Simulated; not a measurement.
Values are calculated unless marked as measured or tabulated.
Effect of the nuclear size on neutral copernicium, [Rn] 5f14 6d10 7s2. Level of theory: Dirac Kohn-Sham, exchange-only LDA, spin-unpolarised, spherical densities, finite nucleus; Fermi nuclear charge, rms radius 6.07 fm (a radial shooting solver on a logarithmic mesh with Libxc functionals). The rms radius is varied about that value; shifts are against it.

\begin{tabular}{lrrrrrrrrr}
rms radius (fm) & total energy shift (eV) & density at nucleus (e/bohr^3) & 1s1/2 shift (meV) & 2s1/2 shift (meV) & 6s1/2 shift (meV) & 6p1/2 shift (meV) & 7s1/2 shift (meV) & 6d5/2 shift (meV) & 7p1/2 (empty) shift (meV) \\ \hline
5.2398 & -694 & 3.991e+07 & -247000 & -52700 & -263 & -34.3 & -25.5 & 10.4 & 1.16 \\
5.6891 & -320 & 3.698e+07 & -114000 & -24300 & -121 & -15.9 & -11.8 & 4.79 & 0.535 \\
6.0716 & 0 & 3.482e+07 & 0.000 & 0.000 & 0.000 & 0.000 & 0.000 & 0.000 & 0.000 \\
6.5816 & 429 & 3.231e+07 & 153000 & 32500 & 162 & 21.4 & 15.7 & -6.43 & -0.713 \\
7.0552 & 830 & 3.028e+07 & 296000 & 62900 & 313 & 41.5 & 30.4 & -12.4 & -1.38 \\
\end{tabular}

Slopes of the eigenvalues against <r^2> in GHz/fm^2, as finite differences over the two radii next to the reference (eigenvalue slopes, not the field-shift constants of lines): 1s1/2 5890000, 2s1/2 1250000, 6s1/2 6250, 6p1/2 823, 7s1/2 607, 6d5/2 -248, 7p1/2 (empty) -27.6.

Time and hardware: 5 timed runs behind this took 0.31 to 0.34 s of wall time each (median 0.32 s), on one thread (processor not recorded).
